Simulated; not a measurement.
Species: V+. Configuration: [Ar] 3d4 (the NIST ground configuration). All-electron calculation, scalar-relativistic Kohn-Sham, LDA (Slater exchange, Perdew-Wang correlation), spin-polarised, spherical densities, finite nucleus; open shells are filled with parallel spins first; Fermi nuclear charge, rms radius 3.6002 fm. Program: a radial shooting solver on a logarithmic mesh with Libxc functionals.

Radial electron density D(r) = 4 pi r^2 rho(r):

r (bohr),D(r) (e/bohr),spin D(r)
0.005608,2.652,-0.000229
0.006425,3.340,-0.000288
0.007361,4.183,-0.000361
0.008434,5.207,-0.000449
0.009662,6.435,-0.000554
0.01107,7.888,-0.000679
0.01268,9.580,-0.000825
0.01453,11.51,-0.000991
0.01665,13.66,-0.00118
0.01892,15.85,-0.00137
0.02168,18.29,-0.00158
0.02483,20.72,-0.00181
0.02845,23.01,-0.00203
0.0326,24.99,-0.00226
0.03735,26.47,-0.00248
0.04279,27.28,-0.00271
0.04902,27.31,-0.00297
0.05616,26.56,-0.00330
0.06434,25.18,-0.00371
0.07372,23.47,-0.00420
0.08378,21.95,-0.00459
0.09599,20.91,-0.00455
0.11,20.85,-0.00318
0.126,21.99,0.00120
0.1444,24.13,0.0114
0.1654,26.70,0.0318
0.1895,28.84,0.0686
0.2171,29.62,0.130
0.2487,28.41,0.224
0.2849,25.16,0.361
0.3238,20.79,0.535
0.371,15.85,0.773
0.4251,11.83,1.06
0.487,9.606,1.39
0.5579,9.293,1.73
0.6392,10.24,2.05
0.7323,11.41,2.30
0.839,11.85,2.44
0.9613,11.15,2.45
1.101,9.452,2.34
1.262,7.267,2.12
1.434,5.239,1.86
1.643,3.454,1.54
1.882,2.165,1.22
2.157,1.321,0.913
2.471,0.7962,0.646
2.831,0.4733,0.426
3.243,0.2716,0.260
3.715,0.1459,0.143
4.257,0.07104,0.0706
4.877,0.03049,0.0304
5.543,0.01197,0.0120
6.35,0.003739,0.00374
7.275,0.0009546,0.000955
8.335,0.0001937,0.000194

D(r) has 3 maxima, at r = 0.0460, 0.215, 0.826 bohr, and minima at 0.103, 0.532 bohr, inside which lie 2.13, 10.51 electrons.

Run time: the calculation behind this took 0.16 s (wall time) on one thread (processor not recorded).
